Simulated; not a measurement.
# Counterpoise correction, worked out

The pair of C2H4 (SMILES C=C, atoms 1–6) and C2F4 (SMILES FC(F)=C(F)F, atoms 7–12), both closed shells, in one local arrangement (a lower one may exist), relaxed at PBE0-D4/def2-TZVP:

```
12
angstrom
C 0.0690 0.6024 -2.8118
C 0.1737 -0.0990 -1.6949
H 0.9093 1.1550 -3.2181
H -0.8606 0.6514 -3.3685
H -0.6661 -0.6552 -1.2921
H 1.1052 -0.1511 -1.1414
F 0.5747 1.1090 3.1316
C -0.2923 0.2636 2.6321
F -1.5311 0.5396 2.9559
C 0.0487 -0.7645 1.8781
F 1.2880 -1.0407 1.5524
F -0.8182 -1.6104 1.3768
```

Program: an electronic-structure code. Basis: def2-TZVPPD. Cores are frozen in the correlated methods.

MP2 total energies in eV:

| system | geometry | basis functions | energy |
| --- | --- | --- | --- |
| pair | pair | all | -15056.89881 |
| C2H4 | as in the pair | all (partner as ghosts) | -2133.42621 |
| C2F4 | as in the pair | all (partner as ghosts) | -12923.43435 |
| C2H4 | as in the pair | its own | -2133.42033 |
| C2F4 | as in the pair | its own | -12923.41724 |
| C2H4 | free (PBE0-D4 minimum) | its own | -2133.42027 |
| C2F4 | free (PBE0-D4 minimum) | its own | -12923.41745 |

Work out the interaction energy with and without the counterpoise correction, the superposition error, and the binding energy from the relaxed fragments.

Without correction: -15056.89881 − (-2133.42033) − (-12923.41724) = -0.06124 eV.
With correction (each fragment in the whole basis): -15056.89881 − (-2133.42621) − (-12923.43435) = -0.03825 eV = -0.88 kcal/mol.
The superposition error is the difference, 0.02299 eV, 38 % of the uncorrected value: each fragment borrows its partner's functions.
Deformation from the free shapes: -0.00006 eV for C2H4 and 0.00021 eV for C2F4 (a small negative value is possible, since the free shapes are minima of another method).
Binding energy from relaxed fragments: -0.03825 + (-0.00006) + 0.00021 = -0.03810 eV = -0.88 kcal/mol (electronic, without zero-point energy; negative means bound). For comparison, the corrected interaction energy by CCSD(T) at an estimated basis limit (MP2 extrapolated from triple and quadruple zeta, plus CCSD(T) − MP2 in triple zeta) is -0.042 eV.

The T1 diagnostic stays at or below 0.014.

For scale, one of the runs: CCSD(T)/def2-TZVPPD, 376 basis functions, launched by `dft run in.yaml --threads 2 --pin off --events-out ev --progress --plain --max-ram 32768MiB --backend cuda --devices 0, --max-vram 18GiB`. The run took 19 s on 2 CPU threads of an AMD EPYC 7R13 and a share of one NVIDIA H100 (shared host), with 0.86 GiB of host memory at its peak.
